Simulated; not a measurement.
Correlation energies of CH₆O₃Si₂, SMILES `O=CO[SiH2][SiH2]O` by basis set

Z-matrix (Å, degrees):
```
Si
Si 1 2.351
O 1 1.720 2 111.9
H 1 1.483 2 114.3 3 -114.9
H 1 1.486 2 112.6 3 119.7
O 2 1.642 1 111.2 3 -75.1
H 2 1.485 1 108.9 3 166.7
H 2 1.492 1 107.6 3 49.3
C 3 1.316 1 119.9 2 45.3
H 6 0.964 2 112.6 1 42.2
O 9 1.205 3 125.1 1 -1.9
H 9 1.099 3 111.8 1 178.2
```

Charge 0, multiplicity 1. The structure was optimised at the PBE0-D4/def2-TZVP level. It is one conformer, not always the lowest. Frozen core, restricted reference. CBS rows extrapolate triple and quadruple zeta; past MP2 they add the triple-zeta difference.

```tsv
basis	HF (Eh)	MP2 corr.
def2-TZVPP	-844.05267	-1.10066
def2-QZVPP	-844.08334	-1.18734
```

Estimate the CCSD correlation energy and the (T) correction in each basis where they were run (hartree).


| basis | CCSD corr. | (T) |
| --- | --- | --- |
| def2-TZVPP | -1.13928 | -0.04525 |
| CBS(def2) | -1.29016 | as TZ |

Wall times of runs on this molecule (12 atoms): PBE0-D4/def2-TZVPP single point, 2.1 s; MP2/def2-QZVPP single point, 3.3 s; PBE0-D4/def2-TZVP relaxation, 20 s. They ran on one NVIDIA H100 GPU, with 2 threads of AMD EPYC 7R13. The hosts and some GPUs were shared, so the times are rough. The program was a development build.
